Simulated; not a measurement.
CH₅AlN₂ (`N=[CH][AlH][NH2]`). Charge 0, multiplicity 1.

```xyz
9

N     0.475   -2.229   -0.380
C     0.755   -0.990   -0.256
Al   -0.786    0.173    0.160
N    -0.490    1.908    0.334
H     1.303   -2.794   -0.597
H     1.793   -0.636   -0.382
H    -2.251   -0.384    0.340
H    -1.201    2.590    0.544
H     0.404    2.362    0.239
```

(1) List the harmonic frequencies (cm⁻¹, unscaled) at PBE0-D4/def2-TZVP. (Best estimate.)

(2) Is this a minimum?

(3) Give the ideal-gas thermochemistry at 298.15 K and 1 bar (rigid rotor, harmonic oscillator; point group Cs, symmetry number 1).

(4) Rotational constants (cm⁻¹)?

Answers

(1) The program gave: 40, 131, 261, 337, 444, 507, 545, 605, 637, 731, 828, 1171, 1195, 1403, 1571, 1647, 1960, 2941, 3385, 3605, 3695.

(2) Yes, all 21 modes are real.

(3) Zero-point energy 165.3 kJ/mol; H(298) − E = 184.6 kJ/mol; entropy 327.6 J/(mol·K), of which translation 162.2, rotation 104.8, vibration 60.5; G(298) − E = 87.0 kJ/mol. Modes under 100 cm⁻¹ are hindered rotations or soft bends, so the harmonic entropy is rough.

(4) 0.7694, 0.0957, 0.08511.

Wall-clock times of runs on this molecule (9 atoms): PBE0-D4/def2-TZVP relaxation, 17 s; PBE0-D4/def2-TZVP vibrational analysis, 90 s. They ran on 2 threads of Arm Neoverse V2. The hosts were shared, and the program was a development build.
